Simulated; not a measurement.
Values are calculated unless marked as measured or tabulated.
The platinum ion Pt2+, configuration [Xe] 4f14 5d8. Level of theory: Dirac Kohn-Sham, PBE, spin-unpolarised, spherical densities, finite nucleus; open shells fill j = l - 1/2 first; Fermi nuclear charge, rms radius 5.427 fm (a radial shooting solver on a logarithmic mesh with Libxc functionals).

Radial electron density D(r) = 4 pi r^2 rho(r):

r (bohr),D(r) (e/bohr)
0.002194,30.31
0.002973,44.25
0.00403,61.87
0.005461,81.67
0.007401,99.94
0.01003,111.2
0.01359,111.1
0.01842,102.9
0.02517,100.6
0.03411,117.5
0.04623,141.1
0.06266,138.8
0.08492,115.9
0.1151,121.6
0.156,133.2
0.2114,94.37
0.2888,73.90
0.3914,86.48
0.5304,59.02
0.7189,28.67
0.9743,19.74
1.32,12.39
1.789,5.272
2.425,1.558
3.313,0.2671
4.49,0.02179
6.086,0.0005600

D(r) has 4 maxima, at r = 0.0116, 0.0530, 0.146, 0.382 bohr, and minima at 0.0227, 0.0942, 0.271 bohr, inside which lie 2.02, 11.04, 29.97 electrons.

Run time: the run behind this took 0.19 s of wall time on one thread (processor not recorded).
